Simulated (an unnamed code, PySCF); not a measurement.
B(Me)(Et)(OH) (C3H9BO), SMILES CCB(C)O. Atoms are numbered in the order given.

```xyz
14

B      0.0168     0.4106     0.4505
C     -1.2701    -0.2803     1.0595
H     -1.0923    -1.3647     1.1730
H     -2.1243    -0.1918     0.3657
H     -1.5846     0.1140     2.0407
C      0.5520     0.0798    -1.0008
C      0.1843    -1.2920    -1.5776
H      1.6446     0.2385    -1.0276
H      0.1396     0.8762    -1.6546
H     -0.9075    -1.4394    -1.6152
H      0.5978    -2.1115    -0.9659
H      0.5664    -1.4275    -2.6025
O      0.7182     1.3501     1.1476
H      0.3321     1.5481     2.0102
```
Charge 0, spin multiplicity 1.

Geometry: B3LYP-D3(BJ)/def2-SVP. The values are those of a single conformer.

Two levels are set side by side: PBE-D3(BJ)/def2-SVP (unnamed code) and B3LYP-D3(BJ)/def2-SVP (unnamed code). Each level has its own optimised geometry; the coordinates shown are those of the second. Frequencies come from the Hessian of PySCF at each geometry. Differences are taken from unrounded values.

| quantity | B3LYP-D3(BJ) | PBE-D3(BJ) | PBE-D3(BJ) minus B3LYP-D3(BJ) |
|---|---|---|---|
| mean bond length (Å) | 1.220 | 1.227 | 0.006 |
| bond B1–C2 (Å) | 1.583 | 1.585 | 0.003 |
| bond B1–C6 (Å) | 1.582 | 1.586 | 0.004 |
| bond B1–O13 (Å) | 1.364 | 1.373 | 0.009 |
| bond C6–C7 (Å) | 1.533 | 1.533 | 0.001 |
| bond C2–H3 (Å) | 1.105 | 1.112 | 0.007 |
| bond C2–H4 (Å) | 1.104 | 1.111 | 0.007 |
| bond C2–H5 (Å) | 1.103 | 1.110 | 0.007 |
| bond C6–H8 (Å) | 1.104 | 1.112 | 0.008 |
| bond C6–H9 (Å) | 1.110 | 1.117 | 0.008 |
| bond C7–H10 (Å) | 1.102 | 1.110 | 0.008 |
| bond C7–H11 (Å) | 1.103 | 1.110 | 0.007 |
| bond C7–H12 (Å) | 1.102 | 1.110 | 0.007 |
| bond O13–H14 (Å) | 0.966 | 0.975 | 0.009 |
| highest harmonic wavenumber (cm⁻¹) | 3835 | 3718 | -117 |
| mean harmonic wavenumber (cm⁻¹) | 1471 | 1434 | -37 |
| zero-point energy (kcal/mol) | 75.71 | 73.81 | -1.90 |

GGA bonds tend to be longer and softer than those of functionals with exact exchange. Differences between two approximate levels are no errors against the true value.
